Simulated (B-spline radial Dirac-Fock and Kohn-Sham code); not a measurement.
Atomic hassium: differential elastic cross section for positrons at 1.29 keV

Model: relativistic (Dirac) partial waves in the static field of the Dirac-Fock atom, without polarisation or absorption potentials. Program: a radial B-spline solver.

Input of the calculation (task.json; shells as n, l, electrons):

```json
{"items": [{
  "Z": 108,
  "q": 0,
  "cfg": [[1, 0, 2], [2, 0, 2], [2, 1, 6], [3, 0, 2], [3, 1, 6], [3, 2, 10], [4, 0, 2], [4, 1, 6], [4, 2, 10], [4, 3, 14], [5, 0, 2], [5, 1, 6], [5, 2, 10], [5, 3, 14], [6, 0, 2], [6, 1, 6], [6, 2, 6], [7, 0, 2]],
  "A": 269,
  "rrms": 5.9666,
  "do": "elastic",
  "energies": [[1290.0, 1]],
  "theta": [0, 1, 2, 3, 5, 7, 10, 15, 20, 25, 30, 40, 50, 60, 70, 80, 90, 100, 110, 120, 130, 140, 150, 160, 170, 180]
}]}
```

Launch: `python xray2_run.py task.json out`

| θ (°) | dσ/dΩ (a₀²/sr) |
| --- | --- |
| 0 | 188 |
| 1 | 181 |
| 2 | 162 |
| 3 | 136 |
| 5 | 83.3 |
| 7 | 45.6 |
| 10 | 18.5 |
| 15 | 5.75 |
| 20 | 2.60 |
| 25 | 1.45 |
| 30 | 0.908 |
| 40 | 0.431 |
| 50 | 0.243 |
| 60 | 0.153 |
| 70 | 0.105 |
| 80 | 0.0760 |
| 90 | 0.0580 |
| 100 | 0.0461 |
| 110 | 0.0380 |
| 120 | 0.0323 |
| 130 | 0.0282 |
| 140 | 0.0253 |
| 150 | 0.0233 |
| 160 | 0.0220 |
| 170 | 0.0213 |
| 180 | 0.0210 |

The total elastic cross section is 9.68 a₀², the first transport cross section 0.875 a₀² and the second, weighted with (3/2) sin²θ, 1.61 a₀². The mean deflection is ⟨1 − cos θ⟩ = 0.0904, and 2.2 % of the collisions scatter beyond 90°.
